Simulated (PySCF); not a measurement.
The aim was a calculation of thioethanol (C$_{2}$H$_{6}$S), singlet, at a GFN2-xTB geometry with B3LYP/def2-SVP (PySCF).

The PySCF input:
```python
from pyscf import gto, scf, dft

mol = gto.Mole()
mol.atom = '''
    C     1.520616    0.691102   -0.005370
    C     0.011604    0.831165    0.003177
    S    -0.761806   -0.837889    0.000775
    H    -2.020391   -0.404145    0.009138
    H    -0.330410    1.349655    0.898847
    H    -0.339868    1.356605   -0.884748
    H     1.984528    1.675249   -0.003995
    H     1.855539    0.144186    0.873179
    H     1.846181    0.151063   -0.891656
'''
mol.basis = 'def2-svp'
mol.charge = 0
mol.spin = 0
mol.verbose = 4
mol.build()

mf = dft.RKS(mol)
mf.xc = 'b3lyp'
mf.kernel
print('E =', mf.e_tot)
```

The log (banner, timings and long lists left out):

```
PySCF version 2.14.0

[INPUT] verbose = 4
[INPUT] num. atoms = 9
[INPUT] num. electrons = 34
[INPUT] charge = 0
[INPUT] spin (= nelec alpha-beta = 2S) = 0
[INPUT] symmetry False subgroup None
[INPUT] Mole.unit = angstrom
[INPUT] Symbol           X                Y                Z      unit          X                Y                Z       unit  Magmom
[INPUT]  1 C      1.520616000000   0.691102000000  -0.005370000000 AA    2.873547780632   1.305993504139  -0.010147829289 Bohr   0.0
[INPUT]  2 C      0.011604000000   0.831165000000   0.003177000000 AA    0.021928381949   1.570674214324   0.006003659898 Bohr   0.0
[INPUT]  3 S     -0.761806000000  -0.837889000000   0.000775000000 AA   -1.439604700050  -1.583380732786   0.001464537747 Bohr   0.0
[INPUT]  4 H     -2.020391000000  -0.404145000000   0.009138000000 AA   -3.817985654536  -0.763723364612   0.017268317326 Bohr   0.0
[INPUT]  5 H     -0.330410000000   1.349655000000   0.898847000000 AA   -0.624384408818   2.550478312650   1.698574657887 Bohr   0.0
[INPUT]  6 H     -0.339868000000   1.356605000000  -0.884748000000 AA   -0.642257438504   2.563611909216  -1.671931409257 Bohr   0.0
[INPUT]  7 H      1.984528000000   1.675249000000  -0.003995000000 AA    3.750214406531   3.165761800451  -0.007549455868 Bohr   0.0
[INPUT]  8 H      1.855539000000   0.144186000000   0.873179000000 AA    3.506460523449   0.272472050997   1.650069167722 Bohr   0.0
[INPUT]  9 H      1.846181000000   0.151063000000  -0.891656000000 AA    3.488776466376   0.285467697555  -1.684985637325 Bohr   0.0

nuclear repulsion = 107.456703159374
number of shells = 38
number of NR pGTOs = 126
number of NR cGTOs = 76
basis = def2-svp
ecp = {}
E = 0
```

Task: What went wrong, and how is it mended?

Result: mf.kernel was named but not called. No SCF is run; the script ends without an error and prints an energy of 0. Mend: mf.kernel().
```diff
 mf.xc = 'b3lyp'
-mf.kernel
-print('E =', mf.e_tot)
+mf.kernel()
```
The mended run converges to -477.84702 Eh.
